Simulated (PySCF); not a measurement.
Compound: C2H6AlN.
SMILES with atom numbers: `[CH3:1][C:2]#[N+:3][AlH3-:4]` (hydrogens: H5, H6, H7 on C1; H8, H9, H10 on Al4)

Structure used (PBE0-D3(BJ)/def2-SVP), in Å, numbered top down from 1:
```
atom  x, y, z in Å
C1     2.2122   -0.1162   -0.0527
C2     0.7819   -0.0532    0.1468
N3    -0.3576   -0.0031    0.3048
Al4   -2.3699    0.1142    0.5973
H5     2.6415    0.8940    0.0107
H6     2.4310   -0.5431   -1.0419
H7     2.6673   -0.7511    0.7210
H8    -2.8708   -0.5407   -0.7784
H9    -2.5052    1.7052    0.7524
H10   -2.4880   -0.7735    1.9281
```

The closed-shell ground state was solved at several levels (PySCF, density fitting, gas phase, non-relativistic).

```tsv
level	basis functions	total energy (Eh)	HOMO (eV)	LUMO (eV)	gap (eV)	dipole (D)
B3LYP/def2-SVPD	132	-376.8426	-6.96	-1.18	5.78	8.31
CAM-B3LYP/pcSseg-2	235	-376.9837	-8.55	0.18	8.73	8.56
```

(1) Estimate the row for PBE0/pcSseg-1, a basis of 105 functions; the other rows only guide the guess.

(2) Over all these levels, which gives the widest orbital gap and which the narrowest?

(3) How far do the dipole and the HOMO energy spread over the levels?

Results:

(1) Total energy -376.6753 Eh, HOMO -7.17 eV, LUMO -0.85 eV, gap 6.32 eV, dipole 8.45 D.

(2) CAM-B3LYP/pcSseg-2 (range-separated hybrid) has the widest, 8.73 eV, and B3LYP/def2-SVPD (global hybrid, 20 % exact exchange) the narrowest, 5.78 eV. Functional and basis both differ between the two, so the spread mixes both effects.

(3) The dipole runs from 8.31 to 8.56 D (mean 8.44 D) and the HOMO from -8.55 to -6.96 eV.

Wall times with 10 atoms in the input: PBE0/pcSseg-1 NMR shielding, 4.5 s; TDDFT B3LYP/def2-SVPD, 12 s; CAM-B3LYP/pcSseg-2 NMR shielding, 17 s. They ran on one thread of Intel Xeon 6975P-C. The times give a sense of scale, and aren't a controlled comparison. The hosts were shared, so the times are rough.
